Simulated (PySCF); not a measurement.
Choosing a molecule for a target property.

Species are written as SMILES; each is one conformer at its optimised geometry, gas phase, non-relativistic unless stated; the electronic structure was computed with PySCF and density fitting.

Dipoles, sizes and rotational constants follow the conformer. The torsions of the flexible species, by atom-mapped SMILES:
- `[O:1]=[C:2]1[O:3][CH2:4][CH:5]=[C:6]1[CH2:7][F:8]`: C5–C6–C7–F8 0°
- `[O:1]=[CH:2][O:3][C@@H:4]1[CH:5]=[CH:6][C@@H:7]1[F:8]`: O1–C2–O3–C4 3°, C2–O3–C4–C5 -171°
- `[CH3:1][C:2](=[S:3])[CH:4]([F:5])[F:6]`: C1–C2–C4–F5 -58°
- `[CH3:1][O:2][c:3]1[cH:4][o:5][c:6]([F:7])[cH:8]1`: C1–O2–C3–C4 180°
- `[CH3:1][n+:2]1[cH:3][cH:4][o:5][c:6]1[O:7][CH:8]([F:9])[F:10]`: O5–C6–O7–C8 11°, C6–O7–C8–F9 167°

Problem. Wanted: dipole moment between 2 D and 3.3 D (PBE0/def2-SVPD) and smallest rotational constant above 1.12 GHz (GFN2-xTB), at GFN2-xTB geometries. Which candidate meets both?
A. `COc1coc(F)c1`
B. `CC(=S)C(F)F`
C. `O=C1OCC=C1CF`
D. `O=CO[C@@H]1C=C[C@@H]1F`

Solution. D. Computed values:
```
               species  dipole moment  smallest rotational constant
           CC(=S)C(F)F         1.01 D                     1.753 GHz
          COc1coc(F)c1         2.37 D                     1.089 GHz
O=CO[C@@H]1C=C[C@@H]1F         3.03 D                     1.351 GHz
          O=C1OCC=C1CF         3.58 D                     1.158 GHz
```

Problem. Wanted: HOMO energy below -8.3 eV (PBE0/def2-SVPD) and electronic spatial extent ⟨r²⟩ about the centre of nuclear charge below 1200 bohr² (PBE0/def2-SVPD), at GFN2-xTB geometries. Which candidate meets both?
A. `O=C1OCC=C1CF`
B. `O=CO[C@@H]1C=C[C@@H]1F`
C. `C[N+]1=C(OC(F)F)OC=C1`
D. `COc1coc(F)c1`
E. `CC(=S)C(F)F`

Solution. A. Computed values:
```
               species  HOMO energy  electronic spatial extent ⟨r²⟩ about the centre of nuclear charge
 C[N+]1=C(OC(F)F)OC=C1    -12.64 eV                                                         1440 bohr²
          O=C1OCC=C1CF     -8.33 eV                                                          935 bohr²
O=CO[C@@H]1C=C[C@@H]1F     -8.20 eV                                                          878 bohr²
           CC(=S)C(F)F     -7.13 eV                                                          714 bohr²
          COc1coc(F)c1     -6.23 eV                                                          994 bohr²
```

Problem. Wanted: lowest triplet excitation (Tamm–Dancoff) above 3 eV (TDA PBE0/def2-SVPD) and lowest singlet excitation below 5.4 eV (TDDFT PBE0/def2-SVPD), at GFN2-xTB geometries. Which candidate meets both?
A. `O=C1OCC=C1CF`
B. `CC(=S)C(F)F`
C. `C[N+]1=C(OC(F)F)OC=C1`
D. `COc1coc(F)c1`

Solution. A. Computed values:
| species | lowest triplet excitation (Tamm–Dancoff) | lowest singlet excitation |
| --- | --- | --- |
| CC(=S)C(F)F | 1.89 eV | 2.43 eV |
| COc1coc(F)c1 | 3.81 eV | 5.78 eV |
| O=C1OCC=C1CF | 4.05 eV | 5.05 eV |
| C[N+]1=C(OC(F)F)OC=C1 | 4.37 eV | 6.20 eV |

Run times: 5 timed runs behind this (TDDFT PBE0/def2-SVPD; inputs of 10 to 16 atoms) needed 17 to 70 s of wall time each (median 32 s), on one thread of various Arm Neoverse and Intel Xeon processors. The hosts were shared, so the times are rough.
